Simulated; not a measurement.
C2H6SeSi2 can be A, `C1=C[Se][SiH2][SiH2]1`, or B, `C=C1[Se][SiH]1[SiH3]`.

Program: an electronic-structure code. Geometries: PBE0-D4/def2-TZVP. ΔE: electronic, gas phase. CBS: MP2 limit from def2 TZ/QZ plus the TZ coupled-cluster correction, frozen cores. DFT in def2-TZVPP. B3LYP here is the variant with VWN-RPA as its local correlation; programs differ in this. For Se outer-core shells are correlated without core-valence functions, which leaves a few kJ/mol of doubt a bond. Scalar relativity is left out up to krypton.

Q: Which isomer does CCSD(T)/CBS put lower? Give the gap. (Best estimate.)

A: the program gave: A, by 100.9 kJ/mol.

Q: Give E(B) − E(A) in kJ/mol with CCSD/def2-TZVPP, CCSD(T)/def2-TZVPP, HF/def2-TZVPP, PBE-D4, MP2/def2-TZVPP, ωB97M-V, B3LYP-D4. (Best estimate.)

A: the program gave: CCSD/def2-TZVPP 102.9, CCSD(T)/def2-TZVPP 100.6, HF/def2-TZVPP 107.0, PBE-D4 90.9, MP2/def2-TZVPP 98.7, ωB97M-V 101.7, B3LYP-D4 96.0. None reverses the order clearly.

Largest T1 diagnostic: 0.013.

From PBE to PBE0 (25 % exact exchange), in def2-TZVPP and without D4, E(B) − E(A) moves by +10.1 kJ/mol. In def2-TZVPP, CCSD(T) changes the Hartree–Fock value by −6.4 kJ/mol (the triples alone add −2.3 kJ/mol) and MP2 changes it by −8.3 kJ/mol.

Wall times of runs on species here (11 atoms): PBE-D4/def2-TZVPP single point (2 runs), 3.3 to 3.6 s each; CCSD(T)/def2-TZVPP single point (2 runs), 5.4 to 5.7 min each. They ran on 4 threads of Arm Neoverse V1 or Arm Neoverse V2. The hosts were shared with other jobs. The program was a development build.
